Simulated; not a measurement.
Reactions of C₂H₉FSi₂, SMILES `F[SiH2]CC[SiH3]`.

Computed with an electronic-structure code on PBE0-D4/def2-TZVP structures; ΔE is electronic, products minus reactants. CCSD(T)/CBS is the MP2 limit (def2-TZVPP, def2-QZVPP) plus CCSD(T) − MP2 in def2-TZVPP, frozen cores. This one scheme is used for every species. Functionals use def2-TZVPP. B3LYP here is the variant with VWN-RPA as its local correlation; programs differ in this. Triplets are unrestricted, without spin–orbit coupling. For Mg outer-core shells are correlated without core-valence functions, which leaves a few kJ/mol of doubt a bond. One conformer a species, not always the lowest.

```json
{"reaction": "`F[SiH2]CC[SiH3]` → `F[SiH2]C[SiH3]` + `[CH2]` (triplet)", "MP2/CBS(def2) (kcal/mol)": "100.4", "B3LYP-D4 (kcal/mol)": "96.2", "CCSD(T)/CBS(def2) (kcal/mol)": "97.6"}
{"reaction": "`F[SiH2]CC[SiH3]` + `C#CNC` → `C#CN(C)[SiH2]F` + `CC[SiH3]`", "MP2/CBS(def2) (kcal/mol)": "-19.6", "B3LYP-D4 (kcal/mol)": "-18.3", "CCSD(T)/CBS(def2) (kcal/mol)": "-18.7"}
{"reaction": "`F[SiH2]CC[SiH3]` + `OC(O)F` → `OC(F)O[SiH2]F` + `CC[SiH3]`", "MP2/CBS(def2) (kcal/mol)": "-28.0", "B3LYP-D4 (kcal/mol)": "-28.1", "CCSD(T)/CBS(def2) (kcal/mol)": "-27.6"}
{"reaction": "`F[SiH2]CC[SiH3]` + `[OH][Mg][F]` → `[F][Mg][O][SiH3]` + `CC[SiH2]F`", "MP2/CBS(def2) (kcal/mol)": "-32.3", "B3LYP-D4 (kcal/mol)": "-31.6", "CCSD(T)/CBS(def2) (kcal/mol)": "-32.2"}
{"reaction": "`F[SiH2]CC[SiH3]` + NH₃ → `NCC[SiH2]F` + SiH₄", "MP2/CBS(def2) (kcal/mol)": "15.7", "B3LYP-D4 (kcal/mol)": "13.8", "CCSD(T)/CBS(def2) (kcal/mol)": "14.5"}
{"reaction": "`F[SiH2]CC[SiH3]` + silanol → disiloxane + `CC[SiH2]F`", "MP2/CBS(def2) (kcal/mol)": "-28.4", "B3LYP-D4 (kcal/mol)": "-28.6", "CCSD(T)/CBS(def2) (kcal/mol)": "-28.0"}
{"reaction": "`F[SiH2]CC[SiH3]` + H₂ → `CC[SiH2]F` + SiH₄", "MP2/CBS(def2) (kcal/mol)": "-6.6", "B3LYP-D4 (kcal/mol)": "-8.6", "CCSD(T)/CBS(def2) (kcal/mol)": "-8.0"}
{"reaction": "`F[SiH2]CC[SiH3]` + CH₃OH → `COC[SiH2]F` + `C[SiH3]`", "MP2/CBS(def2) (kcal/mol)": "11.7", "B3LYP-D4 (kcal/mol)": "8.4", "CCSD(T)/CBS(def2) (kcal/mol)": "10.4"}
{"reaction": "`F[SiH2]CC[SiH3]` → `CC[SiH2]F` + `[SiH2]`", "MP2/CBS(def2) (kcal/mol)": "57.9", "B3LYP-D4 (kcal/mol)": "52.1", "CCSD(T)/CBS(def2) (kcal/mol)": "53.2"}
{"reaction": "`F[SiH2]CC[SiH3]` + `[SH][AlH][SH]` → `[SiH3][S][AlH][SH]` + `CC[SiH2]F`", "MP2/CBS(def2) (kcal/mol)": "-19.2", "B3LYP-D4 (kcal/mol)": "-17.6", "CCSD(T)/CBS(def2) (kcal/mol)": "-18.0"}
```

Largest T1 diagnostic: 0.014, for `[SiH2]`.

Wall times of runs on species here (2 to 14 atoms): PBE0-D4/def2-TZVPP single point (23 runs), 0.05 to 6 s each on 2 to 4 threads; B3LYP-D4/def2-TZVPP single point (23 runs), 0.1 to 9 s each on 2 to 4 threads; CCSD(T)/def2-QZVPP single point (9 runs), 0.15 to 87 s each on 2 threads, plus one NVIDIA H100 GPU for 2 of the runs; MP2/def2-QZVPP single point (13 runs), 4.3 to 33 s each on 2 to 4 threads; CCSD(T)/def2-TZVPP single point (23 runs), 0.1 s to 4.9 min each on 2 to 4 threads, plus one NVIDIA H100 GPU for one of the runs; PBE0-D4/def2-TZVP vibrational analysis (19 runs), 0.15 s to 3.4 min each on 2 to 4 threads, plus one NVIDIA H100 GPU for one of the runs. They ran on various AMD EPYC, Arm Neoverse and Intel Xeon processors (where recorded). Some hosts and some GPUs were shared, and the program was a development build.
